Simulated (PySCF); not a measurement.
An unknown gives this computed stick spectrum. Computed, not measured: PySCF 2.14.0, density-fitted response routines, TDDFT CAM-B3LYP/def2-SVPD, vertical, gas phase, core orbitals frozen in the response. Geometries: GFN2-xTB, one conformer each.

```tsv
state	E (eV)	f
S1	5.25	0.024
S2	5.67	0.0060
S3	6.02	0.0002
S4	6.26	0.0071
S5	6.50	0.020
S6	6.56	0.015
S7	6.82	0.058
S8	7.08	0.057
```

Orbital energies (eV): HOMO-3 -10.20, HOMO-2 -9.91, HOMO-1 -9.49, HOMO -8.77, LUMO 0.07, LUMO+1 0.95, LUMO+2 1.12.

**Question.** Which candidate is it?
A. `C(F)(P(C#CC)C#C)(F)F`
B. `FC(F)(F)C1=CC=CC=C1`
C. `CCO/C=C/C(F)(F)F`

**Answer.** A. Its S1, at 5.25 eV, is the lowest among the candidates; the nearest of the others has S1 at 5.51 eV. S1 is HOMO→LUMO (84%). Löwdin shares by element: HOMO carbon 47% or more, phosphorus 29% (atoms not listed hold the other 24%); LUMO carbon 40% or more, phosphorus 28% (atoms not listed hold the other 32%). At the same level the other candidates give, for their lowest levels:
- `CCO/C=C/C(F)(F)F`: 7.06 eV (f 0.420); 7.24 eV (f 0.041); 7.48 eV (f 0.000); 8.20 eV (f 0.007); 8.52 eV (f 0.000); T1 4.43 eV; HOMO -8.93, LUMO 1.02 eV
- `FC(F)(F)c1ccccc1`: 5.51 eV (f 0.005); 6.22 eV (f 0.016); 7.18 eV (f 0.522); 7.19 eV (f 0.721); 7.59 eV (f 0.002); T1 4.14 eV; HOMO -9.17, LUMO 0.01 eV

Shape of the structure used: `[CH:1]#[C:2][P:3]([C:4]#[C:5][CH3:6])[C:7]([F:8])([F:9])[F:10]`: C2–P3–C7–F8 50°.
Triplets come from the Tamm–Dancoff approximation.

Time and hardware: 3 timed runs behind this (TDDFT CAM-B3LYP/def2-SVPD; inputs of 14 to 16 atoms) took 65 s to 3 min of wall time each, on one thread (processor not recorded).
